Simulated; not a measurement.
Reaction (ligand exchange at the Si–C bond): `FC(F)([SiH3])Cl` + `[SiH3]C#CS` → `[SiH3]C#CS[SiH3]` + `FC(F)Cl`

Program: an electronic-structure code. Geometries: PBE0-D4/def2-TZVP. ΔE: electronic, gas phase. CCSD(T)/CBS is the MP2 limit (def2-TZVPP, def2-QZVPP) plus CCSD(T) − MP2 in def2-TZVPP, frozen cores. DFT in def2-TZVPP. Each species was taken in one conformer, which may not be the lowest.

`FC(F)([SiH3])Cl`:

Z-matrix (Å, degrees):
```
C
F 1 1.347
Si 1 1.926 2 112.0
F 1 1.347 2 106.7 3 122.9
Cl 1 1.784 2 108.0 3 -121.2
H 3 1.479 1 107.1 2 179.9
H 3 1.482 1 107.5 2 60.0
H 3 1.479 1 107.1 2 -60.0
```

`[SiH3]C#CS`:

Cartesian coordinates in Å:
```
Si -1.047 -0.912 0.858
C 0.198 0.130 0.043
C 1.021 0.823 -0.517
S 2.219 1.796 -1.170
H -0.388 -2.065 1.520
H -1.784 -0.121 1.876
H -1.998 -1.406 -0.168
H 1.780 1.756 -2.442
```

`[SiH3]C#CS[SiH3]`:

```xyz
11

Si   -2.474    0.043   -1.100
C    -1.122    0.285    0.086
C    -0.215    0.445    0.878
S     1.016    0.681    1.991
Si    2.572   -0.207    0.786
H    -3.048    1.355   -1.489
H    -3.538   -0.795   -0.492
H    -1.942   -0.638   -2.307
H     2.715    0.553   -0.478
H     3.797   -0.099    1.615
H     2.238   -1.623    0.508
```

`FC(F)Cl`:

Z-matrix (Å, degrees):
```
C
F 1 1.334
Cl 1 1.763 2 109.7
F 1 1.334 2 108.3 3 -119.8
H 1 1.090 2 110.0 3 120.0
```

```
          level  ΔE (kcal/mol)
      r2SCAN-D4          -20.4
CCSD/def2-TZVPP          -20.9
```

Problem. What does CCSD(T)/CBS give? (An estimate is asked.)

Solution. Computed: -20.6 kcal/mol. The listed levels differ from it by 0.2, -0.3 kcal/mol.

Largest T1 diagnostic among the species: 0.013.

From PBE to PBE0 (25 % exact exchange), in def2-TZVPP and without D4, ΔE moves by −1.5 kcal/mol.

CCSD(T)/CBS has its own doubt, a few kJ/mol and more with outer-core shells, so smaller differences from it don't rank the levels.

Wall times of runs on species here (5 to 11 atoms): PBE0-D4/def2-TZVPP single point (4 runs), 1.4 to 3.7 s each; r2SCAN-D4/def2-TZVPP single point (4 runs), 1.9 to 6 s each; MP2/def2-QZVPP single point (4 runs), 7 to 24 s each; PBE0-D4/def2-TZVP relaxation (4 runs), 7.5 to 37 s each; PBE0-D4/def2-TZVP vibrational analysis (2 runs), 28 to 60 s each; CCSD(T)/def2-TZVPP single point (4 runs), 12 s to 2.6 min each. They ran on 2 to 4 threads of Arm Neoverse V1 or Arm Neoverse V2 (where recorded). Some hosts were shared, and the program was a development build.
